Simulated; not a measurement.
These are the eigenvalues of the occupied orbitals of an atom or ion with whole-number occupations (hartree). Method: scalar-relativistic Kohn-Sham, PBE, spin-polarised, spherical densities, finite nucleus; Fermi nuclear charge, rms radius of each element as measured or else 0.836 A^(1/3) + 0.57 fm; computed with a radial shooting solver on a logarithmic mesh with Libxc functionals.

| orbital | eigenvalue |
|---|---|
| 1s up | -6722.124 |
| 1s down | -6722.124 |
| 2s up | -1355.977 |
| 2s down | -1355.976 |
| 2p up | -1032.217 |
| 2p down | -1032.216 |
| 3s up | -361.3248 |
| 3s down | -361.3242 |
| 3p up | -274.7007 |
| 3p down | -274.7001 |
| 3d up | -219.9739 |
| 3d down | -219.9729 |
| 4s up | -101.8782 |
| 4s down | -101.8770 |
| 4p up | -73.82531 |
| 4p down | -73.82414 |
| 4d up | -52.98935 |
| 4d down | -52.98799 |
| 4f up | -33.34656 |
| 4f down | -33.34525 |
| 5s up | -25.70852 |
| 5s down | -25.70590 |
| 5p up | -16.43457 |
| 5p down | -16.43215 |
| 5d up | -8.92681 |
| 5d down | -8.92418 |
| 6s up | -4.34061 |
| 6s down | -4.33155 |
| 5f up | -2.04774 |
| 5f down | -2.04299 |
| 6p up | -1.94341 |
| 6p down | -1.92513 |
| 7s up | -0.30926 |
| 6d up | -0.22442 |
| 6d down | -0.19070 |

Which element is it, and in what charge state? The configuration may be excited. Open shells, if any, are filled with parallel spins first.

Answer. Z = 110, darmstadtium, charge 0: Ds in [Rn] 5f14 6d9 7s1. The list shows which subshells hold electrons but not how many an open one holds; the 1s level, -6722.1 hartree, gives Z - s = 115.9 by -(Z - s)^2/2, which with screening and relativity narrows Z to a few neighbours, and the depths of the outer levels then fix element, charge and occupations together.

Time and hardware: the calculation behind this took 0.39 s of wall time on one thread (processor not recorded).
